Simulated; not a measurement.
Species: Ts. Configuration: [Rn] 5f14 6d10 7s2 7p3 6f2 (a chosen configuration; the ground configuration is not known).

Method: Dirac Kohn-Sham, PBE, spin-unpolarised, spherical densities, point nucleus; open shells fill j = l - 1/2 first; computed with a radial shooting solver on a logarithmic mesh with Libxc functionals.

Energy parts (eV):
part                       energy
total                 -1465046.54
kinetic                2315284.04
electron-nucleus      -4268143.41
Hartree                 508968.41
exchange-correlation    -21155.59

Orbitals (lengths in bohr, moments of r in powers of bohr; r(90%) holds 90 % of the orbital's charge):
orbital  occ.  eigenvalue (eV)  r(90%)      <r^4>  small-component weight
1s1/2       2        -219144.0  0.0171  4.447e-08                2.37e-01
2s1/2       2        -45627.03  0.0593  5.148e-06                5.92e-02
2p1/2       2        -44179.60  0.0497  2.650e-06                5.92e-02
2p3/2       4        -29996.49  0.0692  9.604e-06                4.26e-02
3s1/2       2        -12353.60   0.146  0.0001902                2.07e-02
3p1/2       2        -11731.33   0.139  0.0001536                2.07e-02
3p3/2       4        -8268.513   0.174  0.0003873                1.57e-02
3d3/2       4        -7447.908   0.154  0.0002304                1.56e-02
3d5/2       6        -6900.835   0.162  0.0002871                1.47e-02
4s1/2       2        -3624.312   0.301   0.003572                8.16e-03
4p1/2       2        -3333.096   0.299   0.003447                8.03e-03
4p3/2       4        -2331.311   0.364   0.007565                6.13e-03
4d3/2       4        -1927.882   0.359   0.007040                5.89e-03
4d5/2       6        -1777.044   0.375   0.008406                5.53e-03
4f5/2       6        -1249.614   0.355   0.006627                5.17e-03
4f7/2       8        -1204.596   0.362   0.007193                5.02e-03
5s1/2       2        -998.7735   0.580    0.05013                3.17e-03
5p1/2       2        -869.2796   0.593    0.05451                3.04e-03
5p3/2       4        -573.0636   0.717     0.1169                2.26e-03
5d3/2       4        -399.2233   0.763     0.1478                2.01e-03
5d5/2       6        -359.3861   0.798     0.1771                1.87e-03
6s1/2       2        -216.0588    1.15     0.7693                1.03e-03
6p1/2       2        -167.1949    1.22     0.9854                9.18e-04
5f5/2       6        -151.2682   0.924     0.3155                1.44e-03
5f7/2       8        -142.1413   0.946     0.3464                1.39e-03
6p3/2       4         -97.9264    1.53      2.429                6.05e-04
6d3/2       4         -43.0874    1.90      5.737                4.11e-04
6d5/2       6         -36.8442    2.03      7.450                3.64e-04
7s1/2       2         -33.5095    2.61      20.50                2.16e-04
7p1/2       2         -21.0945    3.06      37.96                1.59e-04
7p3/2       1         -11.9418    4.07      119.0                8.75e-05
7d3/2       0          -3.1695    7.38       1242                2.78e-05
7d5/2       0          -2.8584    7.94       1658                2.39e-05
6f5/2       2          -0.5567    15.2      22020                5.71e-06
6f7/2       0          -0.5473    15.3      22960                5.12e-06

The highest occupied level is 6f5/2 at -0.557 eV. The configuration is held as typed, so some empty levels lie below it. Summed over all electrons, <r^2> = 296.6 bohr^2, which gives a Langevin (diamagnetic) susceptibility term of -235 x 10^-6 cm^3/mol. The density falls to 0.001 e/bohr^3 at r = 4.32 bohr.

The calculation behind this took 0.51 s on one thread (processor not recorded).
